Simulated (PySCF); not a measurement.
Someone meant to run CCSD/STO-3G run with PySCF on CH6AlO4Si (SMILES [CH3][Al+][O][Si](O)(O)O), charge +1, singlet, geometry from GFN2-xTB (such geometries of metal compounds can be far from the true shape).

PySCF was given this input:
```python
from pyscf import gto, scf, cc

mol = gto.M(
    atom='''
Al   -1.47581541    1.10659658    0.80925124
C    -2.91231060    2.18371006    1.59694156
H    -3.31907799    1.66505913    2.47216402
H    -3.70659780    2.32977006    0.85650440
H    -2.51289459    3.15738599    1.90172817
O    -0.29509848    0.22127088    0.16181483
Si    0.98467813   -0.73833181   -0.53994015
O     0.88768608   -2.14034783    0.22000809
O     2.31536408    0.08657114   -0.22152568
O     0.61665738   -0.81031815   -2.09298762
H     0.39274116   -2.88759398   -0.10920994
H     2.86417243   -0.06934967    0.54413083
H     0.95875446   -0.20405048   -2.74654778
''',
    basis='sto-3g',
    charge=1,
    verbose=4,
)

mf = scf.RHF(mol)
mf.kernel()

mycc = cc.CCSD(mf)
mycc.max_cycle = 3
mycc.kernel()
print('E(CCSD) = %.10f' % mycc.e_tot)
```

Output, abridged:

```
Set gradient conv threshold to 3.16228e-05
Initial guess from minao.
init E= -861.647869701103
  HOMO = -0.42423901504508  LUMO = -0.0215382168218741  gap/eV = 10.95805
cycle= 1 E= -860.648446346454  delta_E= 0.999  |g|= 0.773  |ddm|= 4.46
  HOMO = -0.353183735716588  LUMO = 0.0451812307129791  gap/eV = 10.84006
cycle= 2 E= -860.84751348721  delta_E= -0.199  |g|= 0.339  |ddm|=  1.5
  HOMO = -0.493377376412289  LUMO = 0.0619678198525084  gap/eV = 15.11171
cycle= 3 E= -860.882340269727  delta_E= -0.0348  |g|= 0.0834  |ddm|= 0.505
  HOMO = -0.51334001052561  LUMO = 0.0666260404830143  gap/eV = 15.78168
cycle= 4 E= -860.884852061936  delta_E= -0.00251  |g|= 0.0144  |ddm|= 0.126
  HOMO = -0.514290792897701  LUMO = 0.0655630565847097  gap/eV = 15.77863
cycle= 5 E= -860.884987626906  delta_E= -0.000136  |g|= 0.00273  |ddm|= 0.0371
  HOMO = -0.514152565708463  LUMO = 0.0656847803352728  gap/eV = 15.77818
cycle= 6 E= -860.88499350881  delta_E= -5.88e-06  |g|= 0.000692  |ddm|= 0.00763
  HOMO = -0.514242784569846  LUMO = 0.0656046720667993  gap/eV = 15.77845
cycle= 7 E= -860.884993972143  delta_E= -4.63e-07  |g|= 0.00019  |ddm|= 0.00234
  HOMO = -0.514290257344928  LUMO = 0.0656304172215284  gap/eV = 15.78045
cycle= 8 E= -860.884994002437  delta_E= -3.03e-08  |g|= 4.87e-05  |ddm|= 0.000586
  HOMO = -0.51429178374493  LUMO = 0.0656291923084127  gap/eV = 15.78045
cycle= 9 E= -860.884994004662  delta_E= -2.22e-09  |g|= 8.56e-06  |ddm|= 0.00018
  HOMO = -0.514289322625797  LUMO = 0.0656288500339335  gap/eV = 15.78038
cycle= 10 E= -860.884994004713  delta_E= -5.07e-11  |g|= 1.87e-06  |ddm|= 2.31e-05
  HOMO = -0.514289422974317  LUMO = 0.0656289037118222  gap/eV = 15.78038
Extra cycle  E= -860.884994004715  delta_E= -2.73e-12  |g|= 7.36e-07  |ddm|= 3.88e-06
converged SCF energy = -860.884994004715

******** <class 'pyscf.cc.ccsd.CCSD'> ********
CC2 = 0
CCSD nocc = 35, nmo = 49
max_cycle = 3
direct = 0
conv_tol = 1e-07
conv_tol_normt = 1e-05
diis_space = 6
diis_start_cycle = 0
diis_start_energy_diff = 1e+09
Init t2, MP2 energy = -861.153425856745  E_corr(MP2) -0.268431852029873
Init E_corr(CCSD) = -0.268431852030171
cycle = 1  E_corr(CCSD) = -0.292741151909902  dE = -0.0243092999  norm(t1,t2) = 0.107627
cycle = 2  E_corr(CCSD) = -0.315466764697505  dE = -0.0227256128  norm(t1,t2) = 0.036046
cycle = 3  E_corr(CCSD) = -0.31605492491887  dE = -0.000588160221  norm(t1,t2) = 0.0254758
CCSD not converged
E(CCSD) = -861.2010489296342  E_corr = -0.3160549249188699
E(CCSD) = -861.2010489296
```

Q: Why isn't this the intended calculation, and what should change?

A: mycc.max_cycle is too small. The run doesn't converge: `CCSD not converged`. Mend: leave the default.
```diff
 mycc = cc.CCSD(mf)
-mycc.max_cycle = 3
 mycc.kernel()
```
The mended run converges to -861.20680 Eh.
